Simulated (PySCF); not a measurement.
Several orderings of computed values.

Species are written as SMILES; each is one conformer at its optimised geometry, gas phase, non-relativistic unless stated. Electronic properties by PySCF.

Dipoles, sizes and rotational constants follow the conformer. The torsions of the flexible species, by atom-mapped SMILES:
- `[NH2:1][C:2](=[O:3])[CH2:4][CH2:5][C:6]([F:7])([F:8])[F:9]`: N1–C2–C4–C5 175°, C2–C4–C5–C6 176°, C4–C5–C6–F7 178°, H–N1–C2–O3 -1°, H–N1–C2–O3 -179°
- `[CH3:1]/[CH:2]=[N:3]/[N:4]=[CH:5]\[CH2:6][CH3:7]`: C2–N3–N4–C5 99°, N4–C5–C6–C7 130°
- `[CH3:1]/[C:2](=[N:3]/[NH2:4])[CH:5]1[CH2:6][CH2:7]1`: C1–C2–C5–C6 61°, H–N4–N3–C2 159°, H–N4–N3–C2 28°
- `[CH2:1]=[N:2]/[N:3]=[C:4](\[CH3:5])[CH2:6][CH3:7]`: C1–N2–N3–C4 -99°, N3–C4–C6–C7 108°

The conformers of `N[C@H]1CC=NCC1` aren't listed.

(1) Rank by HOMO energy, highest first (B3LYP/def2-SVPD at GFN2-xTB geometries).
A. `C1C(C1)/C(=N\N)C`
B. `N[C@H]1CC=NCC1`
C. `NC(=O)CCC(F)(F)F`
D. `C/C=N/N=C\CC`
E. `C#Cc1ccnnn1`

(2) Rank by HOMO–LUMO gap, highest first (B3LYP/def2-SVPD at GFN2-xTB geometries).
A. `C=N/N=C(\C)CC`
B. `NC(=O)CCC(F)(F)F`
C. `C#CC1=NN=NC=C1`
D. `N[C@H]1CC=NCC1`
E. `C/C(=N/N)C1CC1`

(3) Give the two extremes of that set in kcal/mol.

(4) Rank by lowest triplet excitation (Tamm–Dancoff), lowest first (TDA B3LYP/def2-SVPD at GFN2-xTB geometries).
A. `C/C(=N/N)C1CC1`
B. `C#Cc1ccnnn1`
C. `NC(=O)CCC(F)(F)F`
D. `C=N/N=C(\C)CC`

(5) By how much do the two ends of that ranking differ?

(6) Rank by lowest singlet excitation, lowest first (TDDFT B3LYP/def2-SVPD at GFN2-xTB geometries).
A. `C(=N/N)(/C1CC1)C`
B. `C=N/N=C(\C)CC`
C. `NC(=O)CCC(F)(F)F`
D. `c1cc(C#C)nnn1`
E. `C/C=N/N=C\CC`

(7) Rank by static isotropic polarisability, highest first (B3LYP/def2-SVPD at GFN2-xTB geometries).
A. `O=C(CCC(F)(F)F)N`
B. `N[C@H]1CC=NCC1`
C. `C/C=N/N=C\CC`
D. `C/C(=N/N)C1CC1`

(8) Rank by smallest rotational constant, lowest first (GFN2-xTB).
A. `NC(=O)CCC(F)(F)F`
B. `C/C=N/N=C\CC`
C. `C/C(=N/N)C1CC1`
D. `n1sncc1`

Results:

(1) A (-5.94 eV), D (-6.44 eV), B (-6.55 eV), E (-6.88 eV), C (-7.65 eV).

(2) B (7.58 eV), D (6.32 eV), E (6.15 eV), A (5.98 eV), C (4.22 eV).

(3) `C#Cc1ccnnn1`: 97 kcal/mol; `NC(=O)CCC(F)(F)F`: 175 kcal/mol.

(4) B (2.41 eV), D (3.86 eV), A (3.97 eV), C (5.30 eV).

(5) By 2.89 eV, between `NC(=O)CCC(F)(F)F` and `C#Cc1ccnnn1`.

(6) D (3.01 eV), B (4.65 eV), E (4.83 eV), A (5.44 eV), C (5.77 eV).

(7) C (85.3 au), D (78.0 au), B (73.6 au), A (63.1 au).

(8) A (0.707 GHz), B (1.064 GHz), C (1.516 GHz), D (3.676 GHz).

Timing: 7 timed runs behind this (inputs of 7 to 17 atoms) needed 6.3 s to 1.8 min of wall time each (median 46 s), on one thread of Intel Xeon Platinum 8259CL (where recorded). Some hosts were shared with other jobs, which can slow a run.
